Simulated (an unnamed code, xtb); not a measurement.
Highest harmonic wavenumber: GFN2-xTB against PBE0-D3(BJ) for 6 heavy main-group (beyond krypton) species (cm⁻¹; each level at its own relaxed geometries; xtb for GFN2-xTB; the unnamed code for the rest; where no basis is named, def2-TZVP with def2 ECPs; DFT functionals carry a dispersion term only where D3 is named).

```
species               quantity  GFN2-xTB  PBE0-D3(BJ)  GFN2-xTB − PBE0-D3(BJ)
----------------  ------------  --------  -----------  ----------------------
TeO2, singlet     highest mode       794          915                    -121
SnF3Cl, singlet   highest mode       425          677                    -252
SnI2, singlet     highest mode       218          195                     +23
[AlI2]+, singlet  highest mode       660          580                     +81
BI3, singlet      highest mode       737          726                     +11
InI3, singlet     highest mode       251          231                     +20
```

Over these rows GFN2-xTB lies above PBE0-D3(BJ) in 4 and below it in 2. Mean signed difference -39.7 cm⁻¹ (median +15.5), mean absolute 84.7 cm⁻¹. Range: -252 (SnF3Cl, singlet) to +81 ([AlI2]+, singlet); nearest: BI3, singlet.

Modes are matched by rank, not by symmetry. PBE0-D3(BJ) is itself an approximate functional, so these are differences between two approximations. How the rows were picked: each rests on the lowest structure that PBE0-D3(BJ) found for a species, here main-group singlets alone with hydrogen on one element at most, and only if it has the bonds drawn (isomer and cluster sets apart). 7 such values of this class stand on points that pass the checks (modes over 15 cm⁻¹, clear bonding, no singlet with degenerate open orbitals and, where defined, T1 under 0.022 for singlets or 0.03 for open shells and <S²> within 0.1 of the pure value); species with a large T1 in CCSD(T) are not taken. For 6 of them GFN2-xTB reaches like points (same bonds, angles within 12°, torsions within 30°, angle sums at three-coordinate atoms within 8°) that pass too; the other 1 are left out, so the spread may be understated. All of them are shown. Differences are taken before rounding.
